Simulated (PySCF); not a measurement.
Geometries of 2 isomers of C4H4BBrO, from PBE0-D3(BJ)/def2-SVP geometry optimisation, gas phase in PySCF 2.14.0. One conformer each, no zero-point energy, no frequencies.

**Question.** Which isomer lies lower at this level?
A.
```xyz
11
angstrom
B     -1.871   -0.739    0.787
C     -0.561   -0.229    0.230
C      0.086    0.994    0.330
C      1.288    0.919   -0.405
C      1.299   -0.361   -0.913
Br     2.551   -1.209   -1.974
O      0.230   -1.048   -0.556
H     -2.247   -1.861    0.553
H     -2.527    0.009    1.470
H     -0.291    1.850    0.887
H      2.051    1.679   -0.554
```
B.
```xyz
11
angstrom
B     -1.807   -0.616    0.334
C     -0.389   -0.119    0.069
C      0.831   -0.880   -0.099
C      1.834    0.005   -0.310
O      1.343    1.279   -0.291
C      0.036    1.192   -0.067
Br    -0.887    2.789    0.011
H     -2.022   -1.801    0.431
H     -2.716    0.171    0.445
H      0.918   -1.963   -0.059
H      2.903   -0.081   -0.487
```

**Answer.** A. That is `Bc1ccc(Br)o1`, 3.4 kcal/mol below the other.

```json
{"SMILES": "Bc1ccc(Br)o1", "atoms numbered as above": "[BH2:1][c:2]1[cH:3][cH:4][c:5]([Br:6])[o:7]1", "E (Eh)": "-2827.93745", "relative (kcal/mol)": "0.0", "relative (kJ/mol)": "0.0", "dipole (D)": "2.14"}
{"SMILES": "Bc1ccoc1Br", "atoms numbered as above": "[BH2:1][c:2]1[cH:3][cH:4][o:5][c:6]1[Br:7]", "E (Eh)": "-2827.93210", "relative (kcal/mol)": "3.4", "relative (kJ/mol)": "14.0", "dipole (D)": "1.55"}
```

Of two timed runs behind this (PBE0-D3(BJ)/def2-SVP geometry optimisation; inputs of 11 atoms), the shorter took 86 s of wall time and the longer 1.8 min, on one thread of Arm Neoverse V1 or Intel Xeon at 2.7 GHz. The hosts were shared with other jobs, which can slow a run.
